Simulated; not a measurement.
# Molecular dynamics of CH7Al2ClFNSi

Input file:

```yaml
crystal:
  periodic: [false, false, false]
  atoms:
    - { symbol: C, position_ang: [0.418131, -1.706492, -1.346927] }
    - { symbol: Si, position_ang: [-0.317414, -0.209378, -0.463094] }
    - { symbol: "N", position_ang: [0.045554, -0.296544, 1.254812] }
    - { symbol: Al, position_ang: [-0.774506, 0.477892, 2.583089] }
    - { symbol: Al, position_ang: [0.412976, 1.770971, -1.398492] }
    - { symbol: F, position_ang: [0.650407, 2.163067, -2.95772] }
    - { symbol: Cl, position_ang: [0.863198, 3.349525, -0.078198] }
    - { symbol: H, position_ang: [1.512172, -1.736117, -1.260394] }
    - { symbol: H, position_ang: [0.029713, -2.642134, -0.924672] }
    - { symbol: H, position_ang: [0.172389, -1.700506, -2.416972] }
    - { symbol: H, position_ang: [-1.761804, -0.28114, -0.604492] }
    - { symbol: H, position_ang: [0.963759, -0.750828, 1.441923] }
    - { symbol: H, position_ang: [-2.048711, 1.189869, 2.25004] }
    - { symbol: H, position_ang: [-0.178764, 0.342516, 3.950094] }
basis:
  gaussian: { orbitals: STO-3G }
hamiltonian:
  xc: b3lyp
  dispersion: d4
md:
  timestep: 0.5
  n_steps: 100
  ensemble: nvt_langevin
  temperature: 700.0
  initial_velocities: maxwell_boltzmann
  seed: 633124
  friction: 0.01
scf:
  lower_state_search: "off"
```

Run as:

```bash
$ dft run input.yaml --threads 1 --pin off --max-ram 2048MiB --backend cpu --events-out ev --progress --plain --runs-dir out
```

It starts from a relaxed structure.

Output, in part (step lines, the closing report, with atoms numbered from 0):

```
md step     0: t =     0.00 fs  T =   650.0 K  F+E_penalty+E_count = -38499.80113506 eV  E_kin = 1.176266 eV  (15 SCF iters)
[... lines left out ...]
Total energy: -38498.96432444 eV, -1414.8108433880 hartree
Atom 0 at     0.648402    -1.398867    -1.488673 Å, force    -0.404195    -0.664885     1.908573 eV/Å
Atom 1 at    -0.415392    -0.291422    -0.389117 Å, force     1.309829     2.266486     0.707129 eV/Å
Atom 2 at     0.071678    -0.099541     1.339855 Å, force     0.299315    -1.493859    -2.395348 eV/Å
Atom 3 at    -0.634028     0.628990     2.715897 Å, force    -1.432700     0.367988     0.802059 eV/Å
Atom 4 at     0.064759     1.766817    -1.393556 Å, force     1.088754     0.251885    -0.471896 eV/Å
Atom 5 at     0.739812     1.866741    -2.921038 Å, force    -0.835939     0.047870     1.385657 eV/Å
Atom 6 at     0.747435     3.386086    -0.125070 Å, force    -0.502103    -0.666258    -0.595318 eV/Å
Atom 7 at     1.364513    -1.944213    -0.867432 Å, force     0.372986    -0.025570    -0.070468 eV/Å
Atom 8 at     0.040207    -2.162789    -1.970585 Å, force    -0.091866     0.059816    -0.565736 eV/Å
Atom 9 at     1.182943    -0.774573    -2.179307 Å, force     0.488579     0.060832    -0.941983 eV/Å
Atom 10 at    -1.724387    -0.750690    -0.398258 Å, force    -1.784508    -0.564507    -0.283953 eV/Å
Atom 11 at     0.734178    -0.877352     1.537131 Å, force     0.534830     0.194419     0.357509 eV/Å
Atom 12 at    -2.078908     1.202013     2.539824 Å, force     1.349225    -0.154760     0.253340 eV/Å
Atom 13 at     0.177836     0.325978     3.957664 Å, force    -0.392206     0.320543    -0.089564 eV/Å
Dipole moment:    -0.354010    -0.622123    -0.319050 e Å
```

The steps, from the saved trajectory:

```tsv
time (fs)	T (K)	potential energy less start (eV)
0.0	650	0.000
1.5	611	0.130
3.0	502	0.275
4.5	466	0.355
6.0	426	0.443
7.5	446	0.435
9.0	466	0.443
10.5	450	0.492
12.0	441	0.493
13.5	413	0.504
15.0	371	0.597
16.5	384	0.636
18.0	449	0.585
19.5	496	0.512
21.0	497	0.545
22.5	437	0.654
24.0	423	0.714
25.5	476	0.707
27.0	473	0.698
28.5	441	0.722
30.0	458	0.719
31.5	526	0.629
33.0	606	0.509
34.5	564	0.585
36.0	497	0.759
37.5	428	0.850
39.0	450	0.862
40.5	442	0.944
42.0	361	1.031
43.5	397	1.002
45.0	479	0.938
46.5	473	0.934
48.0	491	0.922
49.5	555	0.856
```

All steps were run. The mean temperature of the second half is 32 % below the set value. A run of 0.05 ps of so small a system gives no equilibrium averages. Limits of this set-up: minimal basis.

The same pairs are bonded in the first frame and the last. Pairs count as bonded within 1.25 times the sum of covalent radii (0.12 Å more for H–H).

Last frame:

```xyz
14
Properties=species:S:1:pos:R:3
C 0.648 -1.399 -1.489
Si -0.415 -0.291 -0.389
N 0.072 -0.100 1.340
Al -0.634 0.629 2.716
Al 0.065 1.767 -1.394
F 0.740 1.867 -2.921
Cl 0.747 3.386 -0.125
H 1.365 -1.944 -0.867
H 0.040 -2.163 -1.971
H 1.183 -0.775 -2.179
H -1.724 -0.751 -0.398
H 0.734 -0.877 1.537
H -2.079 1.202 2.540
H 0.178 0.326 3.958
```

Time of the run: 6 min on 1 thread of Arm Neoverse V1 (shared host), peak memory 0.13 GiB.
